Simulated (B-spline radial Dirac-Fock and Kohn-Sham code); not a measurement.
These are calculated numbers from a radial atomic solver; the model is multi-electron Dirac-Fock with separately optimised hole states, Breit and Lamb-shift corrections added in first order. Free neutral atoms.

**Question.** Order these X-ray lines by photon energy, lowest first.
A. At Lβ1
B. Po Lγ2
C. Os Lα1
D. Th Lγ5
E. Pu Lγ5
F. Sr Kα1

**Answer.** C (8911.1 eV), A (13873.6 eV), F (14163.5 eV), B (16075.5 eV), D (18356.4 eV), E (20700.0 eV).
